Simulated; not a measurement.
Reactions of C₂H₇ClGeOS, SMILES `C[O][GeH]([Cl])[S]C`.

Isolated molecules relaxed with PBE0-D4/def2-TZVP; ΔE leaves out vibrations. CCSD(T)/CBS is the MP2 limit (def2-TZVPP, def2-QZVPP) plus CCSD(T) − MP2 in def2-TZVPP, frozen cores. This one scheme is used for every species, atoms too. Functionals use def2-TZVPP. B3LYP here is the variant with VWN-RPA as its local correlation; programs differ in this. Open shells (•) are unrestricted, without spin–orbit coupling. Spin–orbit coupling would lower the free atoms: a little for C, Cl, O, S; clearly for Ge. For Ga, Ge, Se outer-core shells are correlated without core-valence functions, so the limit isn't a true one: a few kJ/mol of doubt a bond, and 10 to 20 or more in all where bonds break to atoms. Scalar relativity is left out up to krypton. One conformer a species, not always the lowest.

| reaction | CCSD(T)/CBS(def2) (kJ/mol) |
| --- | --- |
| `C[O][GeH]([Cl])[S]C` + `O[SiH3]` → `C[O][GeH]([Cl])[O][SiH3]` + CH₃SH | ? |
| `C[O][GeH]([Cl])[S]C` + H₂Se → `C[O][GeH]([Cl])[SeH]` + CH₃SH | -7 |
| `C[O][GeH]([Cl])[S]C` → 2 C• + Cl• + Ge• + 7 H• + O• + S• | 4566 |
| `C[O][GeH]([Cl])[S]C` + H₂ → `C[S][GeH2][Cl]` + CH₃OH | 24 |
| `C[O][GeH]([Cl])[S]C` → `[CH2]` (triplet) + `C[O][GeH]([SH])[Cl]` | 426 |
| `C[O][GeH]([Cl])[S]C` → `C[O][Ge][Cl]` + CH₃SH | 89 |
| `C[O][GeH]([Cl])[S]C` → `C[S][GeH2][Cl]` + `C=O` | ? |
| `C[O][GeH]([Cl])[S]C` + `[F][GaH][F]` → `C[S][GeH2][Cl]` + `C[O][Ga]([F])[F]` | 6 |

Task: Fill in the missing values. (Best estimate.)

Result: Computed: `C[O][GeH]([Cl])[S]C` + `O[SiH3]` → `C[O][GeH]([Cl])[O][SiH3]` + CH₃SH: -3.1 kJ/mol; `C[O][GeH]([Cl])[S]C` → `C[S][GeH2][Cl]` + `C=O`: +148.7 kJ/mol.

Largest T1 diagnostic: 0.015, for `C=O`.

Wall times of runs on species here (2 to 13 atoms): PBE0-D4/def2-TZVPP single point (15 runs), 0.05 to 8.5 s each on 2 to 4 threads, plus one NVIDIA H100 GPU for 2 of the runs; MP2/def2-QZVPP single point (8 runs), 3.7 to 46 s each on 2 to 4 threads, plus one NVIDIA H100 GPU for 4 of the runs. They ran on various AMD EPYC, Arm Neoverse and Intel Xeon processors (where recorded). Some hosts and some GPUs were shared with other jobs. The program was a development build.
